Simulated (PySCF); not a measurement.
Molecule: SMILES BC1CC1, C3H7B.

Bonds (- single, = double, # triple, : aromatic): B1-C2, C2-C3, C3-C4, C4-C2. B1 carries H5, H6; C2 carries H7; C3 carries H8, H9; C4 carries H10, H11. H9, H11 are cis to B1 on the ring; H8, H10 are trans to B1 on the ring.

Frames of a GFN2-xTB Langevin trajectory at 200 K; GIAO PBE0/pcSseg-1 shieldings in PySCF 2.14, gas phase, non-relativistic; equivalent atoms averaged within each frame.

δ = σ(ref) − σ, references computed at the same level: 11B (100.07 ppm) vs BF3·OEt2; 13C (186.93 ppm), 1H (31.72 ppm) against TMS. The references are static minima.

Q: How do the shifts (ppm) fluctuate along the trajectory?

A: 
```csv
time (fs),B1,C2,C3/C4,H5/H6,H9/H11,H8/H10,H7
optimised geometry,85.4,18.7,13.5,7.30,1.03,1.23,1.30
250,84.6,15.8,13.3,7.44,1.41,1.22,0.88
425,86.9,17.0,13.9,7.38,0.70,1.15,1.16
625,87.0,23.7,16.6,7.69,1.66,1.60,1.24
800,87.7,18.5,12.4,7.50,1.04,1.48,1.06
1000,83.9,18.6,13.4,7.57,0.63,1.35,1.16
mean of frames,86.0,18.7,14.0,7.52,1.09,1.36,1.10
standard deviation,1.7,3.0,1.6,0.12,0.45,0.18,0.14
```

5 frames give an uncertainty of the mean of about the standard deviation over 2.2 at best, since frames this close in time may not be independent; classical motion lacks zero-point vibration, and the reference would need the same averaging.

Time and hardware: 6 timed runs behind this (PBE0/pcSseg-1 NMR shielding; inputs of 11 atoms) took 3.5 to 6 s of wall time each (median 3.7 s), on one thread of Intel Xeon 6975P-C (where recorded). Some hosts were shared, so the times are rough.
